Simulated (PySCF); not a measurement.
Input of a run (PBE0-D3(BJ)/def2-SVP geometry optimisation, gas phase (PySCF 2.14.0)), started from GFN2-xTB:
```
{"job": {"xc": "PBE0", "basis": "def2-SVP", "d3": "d3bj", "grid": 1, "kind": "geom"}, "charge": 0, "multiplicity": 1}
O      2.575729    -1.070499    -0.490671
N      2.022350    -0.103867    -0.016068
O      2.574946     0.859463     0.477388
C      0.606452    -0.076881    -0.029241
C     -0.265316     0.880228     0.433878
C     -1.549545     0.376235     0.157185
C     -1.357740    -0.836888    -0.447925
O     -0.061778    -1.115144    -0.563160
H     -0.000545     1.805453     0.902207
H     -2.485901     0.845668     0.375698
H     -2.053226    -1.561098    -0.825255
```

Output (energies in Eh, forces in Eh/bohr):
```
step   0  E = -433.73801329  max force = 0.016084
step   1  E = -433.73919751  max force = 0.003496
step   2  E = -433.73914213  max force = 0.004809
step   3  E = -433.73924030  max force = 0.001521
step   4  E = -433.73924594  max force = 0.001035
step   5  E = -433.73925464  max force = 0.000962
step   6  E = -433.73925088  max force = 0.001284
step   7  E = -433.73925860  max force = 0.000401
optimisation converged
```

Q: Summarise the run.

A: The energy falls by 3.3 kJ/mol over 8 energy and gradient evaluations, the largest force component goes from 0.0161 to 4.0e-04 Eh/bohr, and the atoms move by 0.019 Å rms after alignment. The bond that changes most is C6–H10 (aromatic CH carbon to aromatic hydrogen), which lengthens by 0.018 Å. Bonds longer at the end by more than 0.005 Å: 6 of 11; shorter: 2. The energy rose by more than 1e-6 Eh at steps 2 and 6. The first step brought 95 % of the lowering.

Q: What are the final bond lengths?

A: O1=N2 1.209 Å, N2–O3 1.214 Å, N2–C4 1.431 Å, C4–C5 1.365 Å, C5–C6 1.423 Å, C6–C7 1.369 Å, C7–O8 1.343 Å, C4–O8 1.337 Å, C5–H9 1.086 Å, C6–H10 1.088 Å, C7–H11 1.087 Å. Numbering counts from 1 in the input's order; the species is `O=[N+]([O-])C1=CC=CO1`.

The run used 127 basis functions and 58 SCF cycles in all.

PBE0-D3(BJ)/def2-SVP frequencies: not computed here.

Shape of the structure used: `[O:1]=[N+:2]([O-:3])[c:4]1[cH:5][cH:6][cH:7][o:8]1`: O1–N2–C4–C5 180°.

The PBE0-D3(BJ)/def2-SVP geometry optimisation behind this (11 atoms in its input) needed 41 s of wall time on one thread of Intel Xeon 6975P-C, with a peak memory of 0.5 GiB. The host was shared with other jobs, which can slow a run.
